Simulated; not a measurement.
A structure relaxed at PBE0-D4/def2-TZVP, charge 0, multiplicity 1:

```xyz
8

Se    2.4123   -0.0578   -0.3321
Si    0.2092   -0.3825   -0.6479
C    -1.0859    0.0100    0.5404
O    -0.8296    0.9023   -0.6222
H     2.1740    0.8598    0.7903
H     0.0538   -1.3743   -1.7314
H    -0.8603    0.4881    1.4916
H    -2.0736   -0.4456    0.5113
```

**Question.** Give its formula and SMILES.

**Answer.** CH4OSeSi, `[SeH][SiH]1CO1`.

**Question.** Summarise the bond lengths by kind.

**Answer.** 1 × Se–Si 2.249 Å; 1 × H–Se 1.469 Å; 1 × C–Si 1.801 Å; 1 × O–Si 1.652 Å; 1 × H–Si 1.477 Å; 1 × C–O 1.488 Å; 2 × C–H 1.088 Å.

Computed with an electronic-structure code.

Wall time of a run on this molecule: PBE0-D4/def2-TZVP vibrational analysis, 79 s. It ran on 4 threads of Arm Neoverse V2. Shared host; development build.
